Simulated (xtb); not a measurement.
xtb input (GFN2-xTB):

```bash
xtb mol.xyz --gfn 2 --ohess tight --chrg 1 --uhf 1
```
mol.xyz:
```
3

Te     0.03300972     0.03285693     1.15899097
I      0.93023019    -1.80852478    -0.57310307
I     -1.00244723     1.81284715    -0.55283999
```

Output:

```
           -------------------------------------------------
          |                Calculation Setup                |
           -------------------------------------------------

           -------------------------------------------------
          |                 G F N 2 - x T B                 |
           -------------------------------------------------

        Reference                      10.1021/acs.jctc.8b01176
      * Hamiltonian:
        H0-scaling (s, p, d)           1.850000    2.230000    2.230000
        zeta-weighting                 0.500000
      * Dispersion:
        s8                             2.700000
        a1                             0.520000
        a2                             5.000000
        s9                             5.000000
      * Repulsion:
        kExp                           1.500000    1.000000
        rExp                           1.000000
      * Coulomb:
        alpha                          2.000000
        third order                    shell-resolved
        anisotropic                    true
        a3                             3.000000
        a5                             4.000000
        cn-shift                       1.200000
        cn-exp                         4.000000
        max-rad                        5.000000

          ...................................................
          :                      SETUP                      :
          :.................................................:
          :  # basis functions                  30          :
          :  # atomic orbitals                  27          :
          :  # shells                            9          :
          :  # electrons                        19          :
          :  max. iterations                   250          :
          :  Hamiltonian                  GFN2-xTB          :
          :  restarted?                      false          :
          :  GBSA solvation                  false          :
          :  PC potential                    false          :
          :  electronic temp.          300.0000000     K    :
          :  accuracy                    1.0000000          :
          :  -> integral cutoff          0.2500000E+02      :
          :  -> integral neglect         0.1000000E-07      :
          :  -> SCF convergence          0.1000000E-05 Eh   :
          :  -> wf. convergence          0.1000000E-03 e    :
          :  Broyden damping             0.4000000          :
          :  net charge                          1          :
          :  unpaired electrons                  1          :
          ...................................................

 iter      E             dE          RMSdq      gap      omega  full diag
   1    -10.2742811 -0.102743E+02  0.173E+01    2.80       0.0  T
   2    -10.0862416  0.188040E+00  0.810E+00    2.65       1.0  T
   3     -7.2642724  0.282197E+01  0.395E+01    1.72       1.0  T
   4     -8.5564599 -0.129219E+01  0.279E+01    2.10       1.0  T
   5    -10.2341307 -0.167767E+01  0.551E+00    2.69       1.0  T
   6    -10.2675174 -0.333867E-01  0.426E+00    2.71       1.0  T
[...]
molecular quadrupole (traceless):
                xx          xy          yy          xz          yz          zz
 q only:       -2.777      -6.717       6.222       0.088       0.111      -3.445
  q+dip:       -0.487       2.755      -4.169       0.069       0.121       4.656
   full:       -0.026       3.240      -4.357       0.031       0.100       4.382

           -------------------------------------------------
          |                Geometry Summary                 |
           -------------------------------------------------

      molecular mass/u    :      381.4120703
   center of mass at/Å    :       -0.0129884       0.0124260       0.0129907
  moments of inertia/u·Å² :        0.2224562E+03   0.1085933E+04   0.1308389E+04
rotational constants/cm⁻¹ :        0.7577955E-01   0.1552364E-01   0.1288426E-01

 * 2 selected distances

     #   Z          #   Z                                           value/Å
     1  52 Te       2  53 I                                       2.6265343 (max)
     1  52 Te       3  53 I                                       2.6264120 (min)

 * 1 distinct bonds (by element types)

   Z      Z             #   av. dist./Å        max./Å        min./Å
  52 Te  53 I           2     2.6264732     2.6265343     2.6264120

           -------------------------------------------------
          |               Frequency Printout                |
           -------------------------------------------------
 projected vibrational frequencies (cm⁻¹)
eigval :       -0.00    -0.00    -0.00    -0.00     0.00     0.00
eigval :       66.19   259.48   268.78
 reduced masses (amu)
   1:126.97   2:127.14   3:127.15   4:127.11   5:127.10   6:127.20   7:127.05   8:127.22
   9:127.29
 IR intensities (km·mol⁻¹)
   1:  0.60   2:  2.92   3:  3.77   4:  2.62   5:  2.31   6:  4.11   7:  6.21   8:  0.26
   9:  0.87
 Raman intensities (Ä⁴*amu⁻¹)
   1:  0.00   2:  0.00   3:  0.00   4:  0.00   5:  0.00   6:  0.00   7:  0.00   8:  0.00
   9:  0.00
 output can be read by thermo (or use thermo option).
 writing <g98.out> molden fake output.
 recommended (thermochemical) frequency scaling factor: 1.0
           -------------------------------------------------
          |             Thermodynamic Functions             |
           -------------------------------------------------

c2v symmetry found (for desy threshold:  0.10E+00) used in thermo

          ...................................................
          :                      SETUP                      :
          :.................................................:
          :  # frequencies                           3      :
          :  # imaginary freq.                       0      :
          :  linear?                             false      :
          :  only rotor calc.                    false      :
          :  symmetry                              c2v      :
          :  rotational number                       2      :
          :  scaling factor                  1.0000000      :
          :  rotor cutoff                   50.0000000 cm⁻¹ :
          :  imag. cutoff                  -20.0000000 cm⁻¹ :
Note: The following floating-point exceptions are signalling: IEEE_DENORMAL
normal termination of xtb
          :.................................................:

    mode    ω/cm⁻¹     T·S(HO)/kcal·mol⁻¹    T·S(FR)/kcal·mol⁻¹   T·S(vib)
   ------------------------------------------------------------------------
       1     66.19    -1.27116 ( 75.44%)    -0.97335 ( 24.56%)    -1.19801
       2    259.48    -0.49649 ( 99.86%)    -0.56872 (  0.14%)    -0.49659
       3    268.78    -0.47824 ( 99.88%)    -0.55829 (  0.12%)    -0.47834
   ------------------------------------------------------------------------

   temp. (K)  partition function   enthalpy   heat capacity  entropy
                                   cal/mol     cal/K/mol   cal/K/mol   J/K/mol
 298.15  VIB   7.05                 1088.985      5.206      7.288
         ROT  0.679E+06              888.752      2.981     29.667
         INT  0.479E+07             1977.737      8.187     36.955
         TR   0.721E+28             1481.254      4.968     43.689
         TOT                        3458.9908    13.1550    80.6436   337.4128

       T/K    H(0)-H(T)+PV         H(T)/Eh          T*S/Eh         G(T)/Eh
   ------------------------------------------------------------------------
    298.15    0.551225E-02    0.686653E-02    0.383164E-01   -0.314499E-01
   ------------------------------------------------------------------------

         :::::::::::::::::::::::::::::::::::::::::::::::::::::
         ::                  THERMODYNAMIC                  ::
         :::::::::::::::::::::::::::::::::::::::::::::::::::::
         :: total free energy         -10.315833584656 Eh   ::
         ::.................................................::
         :: total energy              -10.284383732116 Eh   ::
         :: zero point energy           0.001354273531 Eh   ::
         :: G(RRHO) w/o ZPVE           -0.032804126072 Eh   ::
         :: G(RRHO) contrib.           -0.031449852540 Eh   ::
         :::::::::::::::::::::::::::::::::::::::::::::::::::::

optimized geometry written to: xtbopt.xyz

           -------------------------------------------------
          | TOTAL ENERGY              -10.284383732116 Eh   |
          | TOTAL ENTHALPY            -10.277517205863 Eh   |
          | TOTAL FREE ENERGY         -10.315833584656 Eh   |
          | GRADIENT NORM               0.000076181074 Eh/α |
          | HOMO-LUMO GAP               2.821725174644 eV   |
           -------------------------------------------------

------------------------------------------------------------------------
------------------------------------------------------------------------
 total:
 SCF:
 ANC optimizer:
 analytical hessian:
```
